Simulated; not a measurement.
Results of a calculation; reference values are marked as such.
Correlation energies from several functionals, in hartree. Species: As [Ar] 3d10 4s2 4p3; Cm3+ [Rn] 5f7; Ra2+ [Rn]; O+ [He] 2s2 2p3; Cd2+ [Kr] 4d10. Level of theory: non-relativistic Kohn-Sham, PBE, spin-polarised, spherical densities, point nucleus (a radial shooting solver on a logarithmic mesh with Libxc functionals). Every spin shell is full or empty, so the densities are truly spherical. Functionals are evaluated on that one density, not self-consistently.

functional       As     Cm3+     Ra2+        O+     Cd2+
PW92        -2.9270  -10.023  -9.1254  -0.45912  -4.4725
VWN5        -2.9411  -10.062  -9.1615  -0.46177  -4.4923
PZ          -2.9214  -10.026  -9.1364  -0.45207  -4.4702
Wigner      -1.6709  -4.9818  -4.6659  -0.27352  -2.4778
Chachiyo    -2.8820  -9.9128  -9.0294  -0.44412  -4.4135
PBEsol      -1.7847  -6.6640  -6.0316  -0.22637  -2.8161
LYP         -1.5567  -5.1395  -4.7184  -0.20730  -2.3670
P86         -1.7725  -6.6953  -6.0623  -0.20572  -2.8154
PW91        -1.6918  -6.4023  -5.7867  -0.20900  -2.6922
OP (B88)    -1.4963  -5.0635  -4.6355  -0.20869  -2.3095
TPSS        -1.5608  -5.9726  -5.3931  -0.19315  -2.4933
SCAN        -1.5690  -6.0261  -5.4160  -0.18931  -2.4750
r2SCAN      -1.5802  -6.0363  -5.4371  -0.19053  -2.4882
B95         -1.8590  -7.4833  -6.7282  -0.20779  -3.0327

Run times: 5 timed runs behind this needed 0.16 to 0.46 s of wall time each (median 0.3 s), on one thread (processor not recorded).
